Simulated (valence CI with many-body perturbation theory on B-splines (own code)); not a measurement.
# E1 transitions of Md²⁰⁺

Method: configuration interaction combined with many-body perturbation theory (CI+MBPT): three valence electrons over a frozen Dirac-Fock core [Xe] 4f14 5d10, a basis of 8 s, 8 p, 9 d, 9 f, 6 g, 3 h, 2 i functions for each j, with the one-electron correlation potential Σ1, the two-electron term Σ2, the three-electron term Σ3, Breit, model QED; selected CI, second order for the rest, scaled by the run's own slope (own B-spline code, finite nucleus).

No measured levels were compared; by estimate terms of the open shell hold to a few per cent of their energy, and close levels can change places; configurations with another count of f electrons can be misplaced by thousands of cm⁻¹. Core correlation moves these levels by up to 11000 cm⁻¹, and in measured spectra 5 to 20 % of such shifts remained as error; rates that hang on mixing are uncertain with them.

Lines 201 to 223 of 223 in falling wavelength, among levels below 383840 cm⁻¹, chosen from the strongest by gf and those to the six lowest levels. Wavelengths and rates use the calculated energies, so an error of 4000 cm⁻¹ moves a line at 43.27 nm by 1.7 % and its rate by three times that or more. Electric multipoles are in the length gauge, E1 and E2 with the static RPA response of the core. Weak lines are less certain than strong ones. Lines between different terms over intervals too small for the method are left out, as are lines whose strength nearly cancels. The highest levels of a list are the least certain.

Levels are named by their leading jj configuration (3d3/2^4 stands for four electrons in 3d with j = 3/2), which in mixed levels can hold well under half, so a name can repeat and another be missing. Letters in brackets count levels of one name in rising energy.

```tsv
λ vac (nm)	Upper	Lower	A (s⁻¹)	S (a.u.)
43.27	(5f5/2 5f7/2^2) J=7/2 [b]	(5f5/2^2 6s) J=9/2	8.51e+05	2.72e-04
43.23	(5f5/2 5f7/2^2) J=5/2 [b]	(5f5/2^2 6s) J=5/2	1.23e+07	2.93e-03
43.22	(5f5/2 5f7/2^2) J=3/2 [b]	(5f5/2^2 6s) J=3/2	1.00e+07	1.60e-03
43.11	(5f5/2 5f7/2^2) J=5/2 [a]	(5f5/2^2 6s) J=7/2	4.44e+03	1.05e-06
42.53	(5f5/2 6s 6p1/2) J=7/2	(5f7/2 6s^2) J=7/2	4.73e+07	1.44e-02
42.39	(5f5/2 5f7/2^2) J=9/2 [c]	(5f5/2^2 6s) J=7/2	8.53e+06	3.21e-03
42.25	(5f5/2 5f7/2^2) J=5/2 [b]	(5f5/2^2 6s) J=3/2	1.19e+07	2.65e-03
42.01	(5f5/2 5f7/2^2) J=7/2 [b]	(5f5/2^2 6s) J=7/2	5.01e+05	1.47e-04
41.20	(5f5/2 6s 6p1/2) J=5/2 [b]	(5f7/2 6s^2) J=7/2	6.76e+07	1.40e-02
40.98	(5f7/2^3) J=9/2	(5f5/2^2 6s) J=9/2	4.30e+04	1.46e-05
40.54	(5f5/2 6s 6p1/2) J=5/2 [a]	(5f5/2 6s^2) J=5/2	3.83e+08	7.56e-02
40.35	(5f5/2 5f7/2^2) J=5/2 [b]	(5f5/2^2 6s) J=7/2	2.16e+05	4.21e-05
39.85	(5f7/2^3) J=9/2	(5f5/2^2 6s) J=7/2	2.64e+04	8.26e-06
39.80	(5f7/2 6s 6p1/2) J=7/2 [a]	(5f7/2 6s^2) J=7/2	3.82e+08	9.50e-02
37.85	(5f5/2 6s 6p1/2) J=7/2	(5f5/2 6s^2) J=5/2	3.46e+09	7.41e-01
37.20	(5f7/2 6s 6p1/2) J=9/2	(5f7/2 6s^2) J=7/2	3.66e+09	9.30e-01
37.02	(5f5/2 6s 6p1/2) J=3/2	(5f5/2 6s^2) J=5/2	3.49e+09	3.50e-01
36.79	(5f5/2 6s 6p1/2) J=5/2 [b]	(5f5/2 6s^2) J=5/2	3.99e+09	5.88e-01
36.57	(5f7/2 6s 6p1/2) J=5/2	(5f7/2 6s^2) J=7/2	3.81e+09	5.52e-01
36.30	(5f7/2 6s 6p1/2) J=7/2 [b]	(5f7/2 6s^2) J=7/2	4.48e+09	8.45e-01
35.67	(5f7/2 6s 6p1/2) J=7/2 [a]	(5f5/2 6s^2) J=5/2	2.00e+08	3.57e-02
33.06	(5f7/2 6s 6p1/2) J=5/2	(5f5/2 6s^2) J=5/2	2.40e+08	2.57e-02
32.83	(5f7/2 6s 6p1/2) J=7/2 [b]	(5f5/2 6s^2) J=5/2	2.22e+08	3.10e-02
```

The run behind this took 3 min of wall time on one thread of Intel Xeon at 2.3 GHz. The host was shared with other jobs, which can slow a run.
